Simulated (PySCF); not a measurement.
Basis-set dependence of population analyses: `O=CC[SiH2]Br`

Compound: C2H5BrOSi.
Bonds: O1–C2 (double), C2–C3, C3–Si4, Si4–Br5. Hydrogens: H6 on C2; H7, H8 on C3; H9, H10 on Si4.

PBE0 throughout (PySCF), one geometry, spherical d and f functions. One conformer (not necessarily the lowest) at the PBE0-D3(BJ)/def2-SVP geometry, without solvent, vibrations or thermal averaging. The calculation is non-relativistic, for bromine too. Atoms taken as equivalent share a column and are averaged. The first 7 of 8 kinds of atom are listed.

Mulliken charges (e):

```tsv
basis	functions	O1	C2	C3	Si4	Br5	H6	H7/H8
STO-3G	47	-0.188	+0.094	-0.328	+0.584	-0.226	+0.064	+0.093
pcSseg-0	75	-0.438	+0.293	-1.098	+0.690	-0.294	+0.230	+0.310
6-31G	77	-0.358	+0.244	-0.747	+0.573	-0.229	+0.163	+0.239
6-31G*	102	-0.351	+0.238	-0.665	+0.516	-0.289	+0.153	+0.233
cc-pVDZ	112	-0.194	+0.151	-0.260	+0.349	-0.240	+0.028	+0.094
def2-SVP	117	-0.218	+0.160	-0.349	+0.511	-0.291	+0.042	+0.108
aug-cc-pVDZ	177	-0.472	+0.677	+0.050	-0.118	-0.396	-0.170	-0.117
def2-TZVP	208	-0.270	+0.110	-0.323	+0.305	-0.244	+0.097	+0.155
cc-pVTZ	237	-0.246	+0.123	-0.287	+0.302	-0.235	+0.087	+0.126
```

IAO charges (e):

| basis | functions | O1 | C2 | C3 | Si4 | Br5 | H6 | H7/H8 |
| --- | --- | --- | --- | --- | --- | --- | --- | --- |
| STO-3G | 47 | -0.184 | +0.085 | -0.547 | +0.639 | -0.190 | +0.098 | +0.150 |
| pcSseg-0 | 75 | -0.348 | +0.234 | -0.605 | +0.565 | -0.232 | +0.119 | +0.188 |
| 6-31G | 77 | -0.355 | +0.231 | -0.587 | +0.570 | -0.242 | +0.124 | +0.187 |
| 6-31G* | 102 | -0.376 | +0.275 | -0.603 | +0.718 | -0.281 | +0.107 | +0.178 |
| cc-pVDZ | 112 | -0.370 | +0.271 | -0.600 | +0.711 | -0.275 | +0.105 | +0.177 |
| def2-SVP | 117 | -0.372 | +0.273 | -0.600 | +0.726 | -0.274 | +0.103 | +0.175 |
| aug-cc-pVDZ | 177 | -0.389 | +0.279 | -0.607 | +0.717 | -0.282 | +0.111 | +0.181 |
| def2-TZVP | 208 | -0.390 | +0.281 | -0.621 | +0.755 | -0.284 | +0.110 | +0.182 |
| cc-pVTZ | 237 | -0.387 | +0.280 | -0.618 | +0.742 | -0.282 | +0.110 | +0.182 |

**Question.** Which scheme is steadiest as the basis changes?

**Answer.** Largest range over the bases for any column: IAO 0.21 e, Mulliken 1.15 e. IAO charges move least and Mulliken charges most, counted in e. Without the minimal STO-3G basis the ranges are IAO 0.19, Mulliken 1.15 e.

**Question.** How much do the charges still move between the two largest bases, def2-TZVP and cc-pVTZ?

**Answer.** At most, over all atoms: Mulliken 0.036 e, IAO 0.014 e.

**Question.** What do the same runs give for the total energy, the frontier levels and the dipole moment?

**Answer.** 
```csv
basis,energy (Eh),HOMO (eV),LUMO (eV),μ (D)
STO-3G,-2984.1323,-4.72,2.26,1.60
pcSseg-0,-3013.9357,-7.98,-1.24,2.57
6-31G,-3017.0446,-7.85,-1.13,2.66
6-31G*,-3017.2047,-7.75,-0.89,2.45
cc-pVDZ,-3017.5142,-7.72,-0.91,2.30
def2-SVP,-3017.0183,-7.81,-1.01,2.31
aug-cc-pVDZ,-3017.5286,-7.90,-1.26,2.34
def2-TZVP,-3017.6064,-7.89,-1.17,2.34
cc-pVTZ,-3017.6489,-7.87,-1.12,2.33
```

The dipole is fixed by the density alone, so its range of 1.06 D shows that the density itself changes with the basis, not only its division among atoms.

Run times: 9 timed runs behind this (inputs of 10 atoms) needed 3.9 to 57 s of wall time each (median 13 s), on one thread of Arm Neoverse V1. Of these: PBE0/STO-3G NMR shielding, 3.9 s; PBE0/6-31G NMR shielding, 8.7 s; PBE0/6-31G* NMR shielding, 12 s; PBE0/cc-pVDZ NMR shielding, 14 s; PBE0/aug-cc-pVDZ NMR shielding, 28 s; PBE0/cc-pVTZ NMR shielding, 57 s. Each time covers all that its run computed. The hosts were shared with other jobs.
